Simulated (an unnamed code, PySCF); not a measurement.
This PySCF input computes a PBE/def2-TZVPD energy:

```python
from pyscf import gto, scf, dft

mol = gto.M(
    atom='''
    Si   -0.00000000   -0.00000000   -1.23570419
    C     0.00000000    0.00000000    0.57438802
    O     0.00000000    0.00000000    1.73169132
    ''',
    basis='def2-tzvpd',
    charge=0,
    spin=2,
    symmetry='C2v',
    verbose=4,
)

mf = dft.UKS(mol, xc='pbe').density_fit(auxbasis='def2-universal-jkfit')
mf.grids.level = 3
mf.conv_tol = 1e-9
mf.max_cycle = 100
mf.max_memory = 1500
mf.kernel()
if not mf.converged:
    mf = mf.newton()
    mf.kernel(mf.make_rdm1())
mf.analyze()
```

Question: Write the same calculation for the unnamed code and say what it gives.

Answer: 
Unnamed-code input:
```yaml
crystal:
  periodic: [false, false, false]
  atoms:
    - {symbol: Si, position_ang: [-0.00000000, -0.00000000, -1.23570419]}
    - {symbol: C, position_ang: [0.00000000, 0.00000000, 0.57438802]}
    - {symbol: O, position_ang: [0.00000000, 0.00000000, 1.73169132]}
basis:
  gaussian:
    orbitals: def2-TZVPD
hamiltonian:
  xc: {name: PBE}
magnetization: {spin_polarized: true, initial_magnetization: 2}
output: {forces: true}
```
It gives -402.53445 Eh, and PySCF -402.53448 Eh, a difference of 0.04 mEh, from the treatment of integrals and grids.
